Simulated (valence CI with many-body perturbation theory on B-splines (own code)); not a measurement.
## E1 line list for Rg29+

Method: relativistic CI+MBPT: four valence electrons over a frozen Dirac-Fock core [Xe] 4f14 5d10, radial functions for each j: 7 s, 7 p, 7 d, 7 f, 4 g, 2 h, with the one-electron correlation potential Σ1, the two-electron term Σ2, the three-electron term Σ3, Breit, model QED; selected CI, second order for the rest, scaled by the run's own slope (own B-spline code, finite nucleus).

No measured spectrum was set against this ion. As an estimate, large intervals hold to a few tenths of a per cent, small ones and those within an open d or f shell to about a per cent. The start configuration was taken from a lighter ion of the sequence.

Lines 201 to 250 of 568 in falling wavelength, among levels below 39.529 eV, chosen from the strongest by gf and those to the six lowest levels. Wavelengths and rates use the calculated energies. Electric multipoles are in the length gauge, E1 and E2 with the static RPA response of the core. Weak lines are less certain than strong ones. Lines between different terms over intervals too small for the method are left out, as are lines whose strength nearly cancels. Where a level lies close to another of its J and parity, the split of strength between their lines is uncertain. The highest levels of a list are the least certain.

Levels are named by their leading jj configuration (3d3/2^4 stands for four electrons in 3d with j = 3/2), which in mixed levels can hold well under half, so a name can repeat and another be missing. Letters in brackets count levels of one name in rising energy.

```
λ vac (Å)                       Upper                       Lower   A (s⁻¹)  S (a.u.)
     1309  (5f5/2 5f7/2^2 6s) J=4 [e]   (5f5/2^2 5f7/2^2) J=4 [c]  2.94e+04  2.93e-04
     1307  (5f5/2 5f7/2^2 6s) J=2 [c]   (5f5/2^2 5f7/2^2) J=1 [a]  2.19e+04  1.21e-04
     1306  (5f5/2 5f7/2^2 6s) J=3 [g]   (5f5/2^2 5f7/2^2) J=2 [f]  7.28e+04  5.61e-04
     1301  (5f5/2 5f7/2^2 6s) J=4 [g]   (5f5/2^2 5f7/2^2) J=4 [e]  2.71e+04  2.65e-04
     1296      (5f5/2 5f7/2 6s^2) J=4  (5f5/2^2 5f7/2 6s) J=5 [b]  2.55e+04  2.47e-04
     1295  (5f5/2 5f7/2^2 6s) J=6 [b]   (5f5/2^2 5f7/2^2) J=6 [a]  6.51e+03  9.08e-05
     1292          (5f7/2^2 6s^2) J=4  (5f5/2 5f7/2^2 6s) J=4 [b]  1.01e+04  9.68e-05
     1287     (5f5/2 5f7/2^3) J=5 [e]  (5f5/2 5f7/2^2 6s) J=6 [d]  1.15e+04  1.33e-04
     1278   (5f5/2^2 5f7/2^2) J=2 [g]  (5f5/2^2 5f7/2 6s) J=1 [b]  3.06e+04  1.58e-04
     1275     (5f5/2 5f7/2^3) J=4 [e]  (5f5/2^2 5f7/2 6s) J=5 [d]  1.61e+04  1.48e-04
     1271        (5f7/2^3 6s) J=4 [a]   (5f5/2^2 5f7/2^2) J=5 [e]  1.54e+04  1.41e-04
     1263  (5f5/2 5f7/2^2 6s) J=3 [f]   (5f5/2^2 5f7/2^2) J=3 [d]  2.05e+04  1.43e-04
     1261  (5f5/2^2 5f7/2 6s) J=3 [d]     (5f5/2^3 5f7/2) J=3 [a]  9.15e+04  6.34e-04
     1261  (5f5/2 5f7/2^2 6s) J=8 [b]   (5f5/2^2 5f7/2^2) J=8 [b]  3.04e+04  5.11e-04
     1258          (5f7/2^2 6s^2) J=2  (5f5/2 5f7/2^2 6s) J=2 [b]  7.64e+04  3.75e-04
     1254   (5f5/2^2 5f7/2^2) J=3 [c]            (5f5/2^3 6s) J=3  1.92e+04  1.31e-04
     1249     (5f5/2 5f7/2^3) J=5 [d]  (5f5/2 5f7/2^2 6s) J=6 [a]  8.72e+03  9.23e-05
     1246        (5f7/2^3 6s) J=4 [b]     (5f5/2 5f7/2^3) J=4 [e]  1.88e+04  1.62e-04
     1245  (5f5/2 5f7/2^2 6s) J=4 [f]   (5f5/2^2 5f7/2^2) J=4 [d]  1.72e+04  1.47e-04
     1244      (5f5/2 5f7/2 6s^2) J=2  (5f5/2^2 5f7/2 6s) J=3 [b]  4.46e+04  2.12e-04
     1243  (5f5/2 5f7/2^2 6s) J=3 [g]   (5f5/2^2 5f7/2^2) J=4 [f]  1.41e+04  9.35e-05
     1243  (5f5/2^2 5f7/2 6s) J=6 [b]     (5f5/2^3 5f7/2) J=5 [a]  4.62e+02  5.69e-06
     1239  (5f5/2 5f7/2^2 6s) J=8 [b]       (5f5/2^2 5f7/2^2) J=9  4.29e+04  6.85e-04
     1237        (5f7/2^3 6s) J=4 [a]      (5f5/2 5f7/2 6s^2) J=5  3.52e+04  2.96e-04
     1234  (5f5/2 5f7/2^2 6s) J=2 [e]   (5f5/2^2 5f7/2^2) J=2 [f]  6.98e+04  3.24e-04
     1227   (5f5/2^2 5f7/2^2) J=5 [a]            (5f5/2^3 6s) J=5  9.99e+02  1.00e-05
     1225  (5f5/2 5f7/2^2 6s) J=3 [d]   (5f5/2^2 5f7/2^2) J=2 [c]  3.38e+04  2.14e-04
     1224  (5f5/2^2 5f7/2 6s) J=4 [b]     (5f5/2^3 5f7/2) J=5 [a]  6.62e+02  5.39e-06
     1224  (5f5/2 5f7/2^2 6s) J=3 [c]     (5f5/2^3 5f7/2) J=3 [c]  1.70e+04  1.07e-04
     1223            (5f7/2^3 6s) J=3     (5f5/2 5f7/2^3) J=2 [b]  2.73e+04  1.72e-04
     1221  (5f5/2 5f7/2^2 6s) J=1 [c]   (5f5/2^2 5f7/2^2) J=2 [c]  4.16e+04  1.12e-04
     1220          (5f7/2^2 6s^2) J=2  (5f5/2 5f7/2^2 6s) J=3 [c]  4.79e+04  2.15e-04
     1219  (5f5/2 5f7/2^2 6s) J=5 [b]     (5f5/2^3 5f7/2) J=4 [c]  1.27e+04  1.25e-04
     1218  (5f5/2^2 5f7/2 6s) J=2 [d]     (5f5/2^3 5f7/2) J=3 [b]  2.60e+04  1.16e-04
     1214      (5f5/2 5f7/2 6s^2) J=3  (5f5/2^2 5f7/2 6s) J=4 [a]  2.67e+04  1.65e-04
     1211        (5f7/2^3 6s) J=2 [b]     (5f5/2 5f7/2^3) J=3 [b]  8.76e+04  3.84e-04
     1209  (5f5/2 5f7/2^2 6s) J=2 [c]   (5f5/2^2 5f7/2^2) J=2 [a]  6.27e+04  2.74e-04
     1200          (5f7/2^2 6s^2) J=4  (5f5/2 5f7/2^2 6s) J=5 [a]  3.08e+04  2.37e-04
     1194  (5f5/2 5f7/2^2 6s) J=5 [b]   (5f5/2^2 5f7/2^2) J=6 [a]  1.49e+04  1.38e-04
     1191   (5f5/2^2 5f7/2^2) J=2 [g]  (5f5/2^2 5f7/2 6s) J=3 [c]  3.01e+04  1.26e-04
     1190     (5f5/2 5f7/2^3) J=4 [g]  (5f5/2 5f7/2^2 6s) J=4 [c]  2.26e+04  1.70e-04
     1190  (5f5/2 5f7/2^2 6s) J=3 [c]          (5f5/2^2 6s^2) J=4  2.44e+04  1.42e-04
     1187  (5f5/2^2 5f7/2 6s) J=2 [d]     (5f5/2^3 5f7/2) J=2 [a]  5.61e+04  2.32e-04
     1181  (5f5/2 5f7/2^2 6s) J=3 [e]   (5f5/2^2 5f7/2^2) J=4 [c]  1.23e+05  7.02e-04
     1177          (5f5/2^2 6s^2) J=4            (5f5/2^3 6s) J=4  2.20e+04  1.59e-04
     1175  (5f5/2^2 5f7/2 6s) J=2 [d]     (5f5/2^3 5f7/2) J=3 [a]  3.92e+04  1.57e-04
     1173  (5f5/2 5f7/2^2 6s) J=5 [d]   (5f5/2^2 5f7/2^2) J=5 [a]  2.00e+04  1.75e-04
     1169  (5f5/2 5f7/2^2 6s) J=2 [d]   (5f5/2^2 5f7/2^2) J=2 [c]  4.25e+04  1.67e-04
     1168     (5f5/2^3 5f7/2) J=5 [c]            (5f5/2^3 6s) J=4  2.94e+02  2.55e-06
     1165            (5f7/2^3 6s) J=3   (5f5/2^2 5f7/2^2) J=2 [g]  2.60e+04  1.42e-04
```

Run time: the calculation behind this needed 3.7 min of wall time on one thread of Intel Xeon at 2.3 GHz. The host was shared, so the time is rough.
